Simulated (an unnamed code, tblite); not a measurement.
Removing and adding an electron: C₂₄H₃₀, a nanocrystal cut from hexagonal diamond. The state is a singlet with charge 0. Geometry: PBE-D4/def2-SVP. The unnamed code, gas phase; energy differences of separate SCF runs; the oxidised species was run as a doublet alone; the reduced species was run as a doublet alone.

```xyz
54

C     0.480    2.649    1.082
C     1.966    2.598    0.633
C    -1.763    1.396    1.149
C    -2.702    1.258   -0.063
C    -0.254    1.355    0.697
C    -0.151    1.156   -0.837
C     2.257    1.263   -0.065
C     1.347    1.100   -1.295
C    -2.404   -0.077   -0.770
C    -0.903   -0.137   -1.245
C    -0.807   -0.310   -2.770
C     1.605   -0.234   -2.015
C     0.675   -0.368   -3.229
C    -2.074    0.249    2.127
C     0.475    0.150    1.346
C     1.974    0.093    0.892
C    -1.774   -1.090    1.430
C    -2.712   -1.218    0.217
C    -0.265   -1.163    0.982
C    -0.162   -1.312   -0.558
C     2.246   -1.264    0.220
C     1.337   -1.372   -1.015
C     0.460   -2.345    1.647
C     1.945   -2.407    1.199
H    -0.048    3.510    0.620
H     0.400    2.791    2.181
H     2.198    3.434   -0.059
H     2.646    2.715    1.503
H    -1.953    2.369    1.651
H    -2.590    2.114   -0.758
H    -3.760    1.274    0.278
H    -0.636    2.019   -1.338
H     3.321    1.227   -0.387
H     1.548    1.933   -2.002
H    -3.060   -0.175   -1.661
H    -1.344    0.530   -3.260
H    -1.350   -1.235   -3.059
H     2.666   -0.276   -2.344
H     0.897    0.444   -3.953
H     0.890   -1.322   -3.754
H    -3.145    0.287    2.421
H    -1.494    0.353    3.065
H     0.450    0.275    2.448
H     2.633    0.190    1.781
H    -1.971   -1.924    2.137
H    -3.770   -1.149    0.552
H    -2.608   -2.208   -0.269
H    -0.653   -2.261   -0.854
H     3.310   -1.310   -0.100
H     1.530   -2.344   -1.518
H     0.379   -2.237    2.750
H    -0.076   -3.283    1.387
H     2.625   -2.333    2.073
H     2.170   -3.379    0.711
```

The xTB rows come from tblite. Single mean-field runs in def2-TZVP are fitted with def2-universal-jkfit.

| level | −HOMO (eV) | vertical IE (eV) | −LUMO (eV) | vertical EA (eV) | HOMO–LUMO gap (eV) | IE − EA (eV) | remarks |
| --- | --- | --- | --- | --- | --- | --- | --- |
| GFN1-xTB | 11.27 | 13.19 | 3.18 | 1.45 | 8.09 | 11.75 | – |
| GFN2-xTB | 10.08 | 11.97 | -0.02 | -1.97 | 10.10 | 13.94 | – |
| PBE-D4/def2-TZVP | 5.55 | – | 0.25 | -1.09 | 5.31 | – | HOMO above zero (-1 doublet) |
| PBE0-D4/def2-TZVP | 6.72 | 8.09 | -0.55 | -1.49 | 7.27 | 9.58 | HOMO above zero (-1 doublet) |

Run but left out: PBE-D4/def2-TZVP (charge +1 doublet: an occupied level 0.01 eV above an empty one).   A HOMO above zero means that the electron is unbound at that level or that self-interaction error raises the level; the energy of removing that electron tells which. Raw xTB energy differences between charge states are shifted by several eV; the methods need an empirical correction for them. Sets without diffuse functions give affinities that are too small. A negative affinity means that the extra electron isn't bound; its size then hangs on the basis.

Wall times with 54 atoms in the input: PBE-D4/def2-TZVP single point in the unnamed code (2 runs), 6.5 to 21 s each on one NVIDIA H100 GPU, with 2 threads; PBE0-D4/def2-TZVP single point in the unnamed code (3 runs), 7.5 to 70 s each on one NVIDIA H100 GPU, with 2 threads. They ran on 2 threads of AMD EPYC 7R13, plus one NVIDIA H100 GPU. The hosts and some GPUs were shared with other jobs. The unnamed code was a development build.
